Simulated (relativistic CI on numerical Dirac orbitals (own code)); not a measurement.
Sensitivity of the levels of Ts¹²⁺ to α and to the nuclear radius

Method of calculation: Dirac-Coulomb-Breit CI, separate exchange-only KLI orbitals for each configuration, derivatives by finite differences, unscaled Slater integrals, QED left out (own radial code, finite nucleus).

Configurations in the expansion (outside the closed core [Xe] 4f14 5d10 5f14 6p6): 6s²6d⁵, 6s²6d⁴7s, 6s²6d⁴6f, 6s6d⁶, 6d⁷, 6s²6d³7s², 6s²6d²6f7s². Double excitations out of closed p, d and f shells are left out; levels of such configurations are missing from the list, as are those of other unlisted configurations, and high levels can miss mixing partners.

With x = (α/α₀)² − 1 an excitation energy changes as ω = ω₀ + qx; K = 2q/ω₀ is the relative enhancement. Terms are leading LS components, so labels can repeat. The field-shift factor is F = δν/δ⟨r²⟩ for the transition from the lowest level.

Lowest level 6s²6d⁵ ⁴P5/2.

```csv
Level,ω₀ (cm⁻¹),q (cm⁻¹),K,F (GHz/fm²)
6s²6d⁵ ⁶S5/2,44323.2,47460,2.14,91.6
6s²6d⁵ ⁴G7/2,60569.6,46100,1.52,97
6s²6d⁵ ⁴D3/2,61457.5,44330,1.44,117
6s²6d⁵ ²H11/2,64691.0,48700,1.51,75.2
6s²6d⁵ ⁴G9/2,69482.3,48370,1.39,93.8
6s²6d⁵ ⁴D5/2,71693.5,45050,1.26,143
6s²6d⁵ ⁴P1/2,73483.9,38080,1.04,221
6s²6d⁵ ²F7/2,79148.5,45820,1.16,109
6s²6d⁵ ²D3/2,95733.9,46400,0.969,191
6s²6d⁵ ²D5/2,103915.9,90260,1.74,207
6s²6d⁵ ⁴D7/2,114366.5,93570,1.64,211
6s²6d⁵ ²I11/2,117657.9,97690,1.66,173
6s²6d⁵ ⁴G9/2,118994.9,92680,1.56,211
6s²6d⁵ ⁴D1/2,120491.0,86450,1.43,287
6s²6d⁵ ⁴P3/2,124181.0,91290,1.47,246
6s²6d⁵ ²F5/2,125657.6,88280,1.41,260
6s²6d⁵ ²I13/2,125927.0,98970,1.57,166
6s²6d⁵ ²H9/2,135311.2,95690,1.41,200
6s²6d⁵ ²G7/2,136031.9,85510,1.26,287
6s²6d⁵ ⁴F5/2,137973.9,90010,1.3,252
6s²6d⁵ ²D3/2,140561.3,86570,1.23,233
6s²6d⁵ ⁴P1/2,145542.8,82090,1.13,315
6s²6d⁵ ²G7/2,146976.4,88310,1.2,277
```

At this charge energies of transitions that change n are usually good to better than 1 %, and those within a shell (Δn = 0) to a few per cent. Terms inside the open d or f shell come out 10 to 20 % too wide with unscaled integrals. Levels and lines within the n = 5 or 6 shells can be off by up to 10 % or somewhat more, and those that change n by about 2 %, since core polarisation is missing.
